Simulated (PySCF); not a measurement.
Species: C3H8SSi.
Numbering: `[CH2:1]=[CH:2][CH2:3][SiH2:4][SH:5]` (hydrogens: H6, H7 on C1; H8 on C2; H9, H10 on C3; H11, H12 on Si4; H13 on S5)

The same species was optimised twice, with GFN2-xTB and with PBE0-D3(BJ)/def2-SVP (PySCF), and the same property calculations (PySCF, gas phase) were run on both structures.

| coordinate | GFN2-xTB | PBE0-D3(BJ)/def2-SVP | change |
| --- | --- | --- | --- |
| Si4–H11 (Å) | 1.455 | 1.492 | +0.037 |
| Si4–H12 (Å) | 1.460 | 1.496 | +0.036 |
| S5–H13 (Å) | 1.327 | 1.354 | +0.027 |
| C1–H7 (Å) | 1.076 | 1.093 | +0.017 |
| C1–H6 (Å) | 1.079 | 1.095 | +0.016 |
| C3–Si4 (Å) | 1.912 | 1.896 | -0.016 |
| C2–H8 (Å) | 1.082 | 1.098 | +0.016 |
| C1=C2 (Å) | 1.323 | 1.337 | +0.014 |
| C3–H9 (Å) | 1.089 | 1.104 | +0.015 |
| C3–H10 (Å) | 1.091 | 1.102 | +0.011 |
| C2–C3 (Å) | 1.487 | 1.491 | +0.004 |
| Si4–S5 (Å) | 2.147 | 2.145 | -0.002 |
| S5–Si4–H12 (°) | 108.3 | 111.9 | +3.6 |
| H11–Si4–H12 (°) | 112.4 | 109.1 | -3.3 |
| Si4–S5–H13 (°) | 95.8 | 92.9 | -2.9 |
| Si4–C3–H10 (°) | 109.5 | 107.3 | -2.2 |
| C3–Si4–S5 (°) | 107.8 | 109.7 | +1.9 |
| C3–Si4–H12 (°) | 110.7 | 109.0 | -1.7 |
| C1–C2–H8 (°) | 120.1 | 118.5 | -1.6 |
| C2–C3–H10 (°) | 110.1 | 111.6 | +1.5 |
| C1–C2–C3–Si4 (°) | -102 | -98 | +4 |
| C2–C3–Si4–S5 (°) | 59 | 62 | +3 |

Rotational constants: A = 4242, B = 2086, C = 1509 MHz (GFN2-xTB) against A = 4255, B = 2045, C = 1493 MHz (PBE0-D3(BJ)/def2-SVP). Point groups within 0.08 Å: C1 and C1.

On the GFN2-xTB structure: isotropic polarisability (au) 83.6 [CAM-B3LYP/def2-SVPD]; HOMO (eV) -8.45 [CAM-B3LYP/def2-SVPD]; LUMO (eV) 0.79 [CAM-B3LYP/def2-SVPD]; dipole (D) 2.02 [CAM-B3LYP/def2-SVPD]; HOMO (eV) -7.14 [PBE0/pcSseg-1]; LUMO (eV) -0.16 [PBE0/pcSseg-1]; dipole (D) 2.23 [PBE0/pcSseg-1]; GIAO shielding of C1 (ppm) 64.5 [PBE0/pcSseg-1]; GIAO shielding of C2 (ppm) 44.7 [PBE0/pcSseg-1]; GIAO shielding of C3 (ppm) 161.7 [PBE0/pcSseg-1]; GIAO shielding of Si4 (ppm) 383.5 [PBE0/pcSseg-1]; GIAO shielding of S5 (ppm) 805.3 [PBE0/pcSseg-1].

Question: What do these properties become on the PBE0-D3(BJ)/def2-SVP structure?

Answer: 
```json
{"property": "isotropic polarisability (au)", "level": "CAM-B3LYP/def2-SVPD", "on GFN2-xTB": "83.6", "on PBE0-D3(BJ)/def2-SVP": "85.4", "change": "+1.8"}
{"property": "HOMO (eV)", "level": "CAM-B3LYP/def2-SVPD", "on GFN2-xTB": "-8.45", "on PBE0-D3(BJ)/def2-SVP": "-8.52", "change": "-0.07"}
{"property": "LUMO (eV)", "level": "CAM-B3LYP/def2-SVPD", "on GFN2-xTB": "0.79", "on PBE0-D3(BJ)/def2-SVP": "0.77", "change": "-0.02"}
{"property": "dipole (D)", "level": "CAM-B3LYP/def2-SVPD", "on GFN2-xTB": "2.02", "on PBE0-D3(BJ)/def2-SVP": "1.72", "change": "-0.30"}
{"property": "energy, GFN2-xTB geometry as zero (kcal/mol)", "level": "CAM-B3LYP/def2-SVPD", "on GFN2-xTB": "0.0", "on PBE0-D3(BJ)/def2-SVP": "-2.0", "change": "-2.0"}
{"property": "HOMO (eV)", "level": "PBE0/pcSseg-1", "on GFN2-xTB": "-7.14", "on PBE0-D3(BJ)/def2-SVP": "-7.25", "change": "-0.11"}
{"property": "LUMO (eV)", "level": "PBE0/pcSseg-1", "on GFN2-xTB": "-0.16", "on PBE0-D3(BJ)/def2-SVP": "-0.16", "change": "0.00"}
{"property": "dipole (D)", "level": "PBE0/pcSseg-1", "on GFN2-xTB": "2.23", "on PBE0-D3(BJ)/def2-SVP": "1.90", "change": "-0.33"}
{"property": "energy, GFN2-xTB geometry as zero (kcal/mol)", "level": "PBE0/pcSseg-1", "on GFN2-xTB": "0.0", "on PBE0-D3(BJ)/def2-SVP": "-2.1", "change": "-2.1"}
{"property": "GIAO shielding of C1 (ppm)", "level": "PBE0/pcSseg-1", "on GFN2-xTB": "64.5", "on PBE0-D3(BJ)/def2-SVP": "60.2", "change": "-4.3"}
{"property": "GIAO shielding of C2 (ppm)", "level": "PBE0/pcSseg-1", "on GFN2-xTB": "44.7", "on PBE0-D3(BJ)/def2-SVP": "43.4", "change": "-1.3"}
{"property": "GIAO shielding of C3 (ppm)", "level": "PBE0/pcSseg-1", "on GFN2-xTB": "161.7", "on PBE0-D3(BJ)/def2-SVP": "159.2", "change": "-2.5"}
{"property": "GIAO shielding of Si4 (ppm)", "level": "PBE0/pcSseg-1", "on GFN2-xTB": "383.5", "on PBE0-D3(BJ)/def2-SVP": "379.7", "change": "-3.8"}
{"property": "GIAO shielding of S5 (ppm)", "level": "PBE0/pcSseg-1", "on GFN2-xTB": "805.3", "on PBE0-D3(BJ)/def2-SVP": "776.6", "change": "-28.7"}
```

The heavy atoms differ by 0.040 Å rms after alignment. Among all bonds Si4–H11 and Si4–H12 change most and about equally (+0.036 to +0.037 Å). Changes are differences of the printed values. Neither structure is proved a minimum here.

The values belong to the conformer `[CH2:1]=[CH:2][CH2:3][SiH2:4][SH:5]`: C1–C2–C3–Si4 -98°, C2–C3–Si4–S5 62°, H–S5–Si4–C3 -50°.

Wall-clock times with 13 atoms in the input: PBE0/pcSseg-1 NMR shielding (2 runs), 9.6 to 32 s each; PBE0-D3(BJ)/def2-SVP geometry optimisation, 53 s; TDDFT CAM-B3LYP/def2-SVPD (2 runs), 37 s to 2.3 min each. They ran on one thread of various Arm Neoverse and Intel Xeon processors. This isn't a like-for-like benchmark. The hosts were shared with other jobs.
